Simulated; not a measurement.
Values are calculated unless marked as measured or tabulated.
Problem. Rf I, 104 electrons, occupied as [Rn] 5f14 6d1.5 7s2 7d0.5 (fractional occupations, a model configuration). Code: a radial shooting solver on a logarithmic mesh with Libxc functionals. Model: scalar-relativistic Kohn-Sham, PBE, spin-polarised, spherical densities, point nucleus; open shells are filled with parallel spins first (spin-orbit coupling, left out, can overturn this in heavy ions). Some entries of the table are withheld. Estimate them.

orbital  occ.  eigenvalue (eV)  <1/r> (bohr^-1)
1s down     1        -158319.7            158.3
1s up       1        -158319.7            158.3
2s up       1        -31113.02            37.30
2s down     1        -31113.00            37.30
2p up       3        -24411.24            28.35
2p down     3        -24411.22            28.35
3s up       1        -8152.734            13.49
3s down     1        -8152.732            13.49
3p up       3        -6345.010            11.04
3p down     3        -6345.008            11.04
3d up       5        -5091.240            10.07
3d down     5        -5091.230            10.07
4s up       1        -2223.997            5.905
4s down     1        -2223.983            5.905
4p up       3        -1638.108            4.963
4p down     3        -1638.095            4.963
4d up       5        -1160.195            4.466
4d down     5        -1160.180            4.466
4f up       7        -689.5865            4.123
4f down     7        -689.5736            4.123
5s up       1        -528.9883            2.754
5s down     1        -528.9558            2.754
5p up       3        -339.1820            2.302
5p down     3        -339.1582            2.302
5d up       5        -172.2407            1.942
5d down     5        -172.2196            1.942
6s up       1         -80.5933            1.175
6s down     1         -80.3532            1.178
6p up       3         -36.4241              (1)
6p down     3         -35.8869              (2)
5f up       7         -20.3342            1.405
5f down     7         -20.1967            1.409
7s up       1          -8.3242           0.4009
7s down     1          -7.5435           0.3946
6d up     1.5          -4.8299           0.4980
7d up     0.5          -0.4928          0.07725

Solution. 
(1) 6p up <1/r> (bohr^-1): 0.8867
(2) 6p down <1/r> (bohr^-1): 0.8913

Timing: the calculation behind this took 1.4 s on one thread (processor not recorded).
